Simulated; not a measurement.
Reactions of FGaH5NSSi, SMILES `[NH2][Ga]([SH])[SiH2]F`.

Computed with an electronic-structure code on PBE0-D4/def2-TZVP structures; ΔE is electronic, products minus reactants. CBS: MP2 limit from def2 TZ/QZ plus the TZ coupled-cluster correction, frozen cores. This one scheme is used for every species, atoms too. DFT in def2-TZVPP. B3LYP here is the variant with VWN-RPA as its local correlation; programs differ in this. Open shells (•) are unrestricted, without spin–orbit coupling. Spin–orbit coupling would lower the free atoms: a little for F, S, Si; clearly for Ga. Bonds to Ga are less sure, by a few kJ/mol each and by 10 to 20 or more in all where they break to atoms, as the def2 sets lack core-valence functions. Scalar relativity is left out up to krypton. Each species was taken in one conformer, which may not be the lowest.

```csv
reaction,B3LYP-D4 (kcal/mol),HF/CBS(def2) (kcal/mol),B2PLYP (kcal/mol),CCSD(T)/CBS(def2) (kcal/mol)
`[NH2][Ga]([SH])[SiH2]F` → `[NH2][Ga]([F])[SH]` + `[SiH2]`,69.2,63.2,67.7,69.9
`[NH2][Ga]([SH])[SiH2]F` + H–F → `[NH2][Ga]([F])[SH]` + `F[SiH3]`,-17.1,-25.9,-19.9,-16.5
`[NH2][Ga]([SH])[SiH2]F` + H₂S → `[NH2][Ga]([SH])[SH]` + `F[SiH3]`,-16.7,-21.6,-18.3,-18.1
`[NH2][Ga]([SH])[SiH2]F` + CH₄ → `[CH3][Ga]([NH2])[SH]` + `F[SiH3]`,7.5,3.5,5.6,4.9
`[NH2][Ga]([SH])[SiH2]F` + HCl → `[NH2][Ga]([SH])[Cl]` + `F[SiH3]`,-24.6,-32.9,-26.7,-25.5
`[NH2][Ga]([SH])[SiH2]F` + NH₃ → `[NH2][Ga]([NH2])[SH]` + `F[SiH3]`,-2.3,-8.6,-4.6,-4.7
`[NH2][Ga]([SH])[SiH2]F` + `CNC` → `C[N](C)[Ga]([NH2])[SH]` + `F[SiH3]`,-3.2,-4.9,-4.2,-5.5
`[NH2][Ga]([SH])[SiH2]F` → F• + Ga• + 5 H• + N• + S• + Si•,752.4,534.4,745.5,761.7
`[NH2][Ga]([SH])[SiH2]F` + H₂O → `[OH][Ga]([SH])[SiH2]F` + NH₃,-4.6,-5.1,-5.0,-2.9
```

Largest T1 diagnostic: 0.014, for `[SiH2]`.

Wall-clock times of runs on species here (2 to 15 atoms): PBE0-D4/def2-TZVPP single point (17 runs), 0.15 to 11 s each on 2 to 4 threads, plus one NVIDIA H100 GPU for one of the runs; PBE0-D4/def2-TZVP relaxation (17 runs), 0.6 s to 3 min each on 2 to 4 threads, plus one NVIDIA H100 GPU for 2 of the runs. They ran on various AMD EPYC, Arm Neoverse and Intel Xeon processors (where recorded). Some hosts and some GPUs were shared with other jobs. The program was a development build.
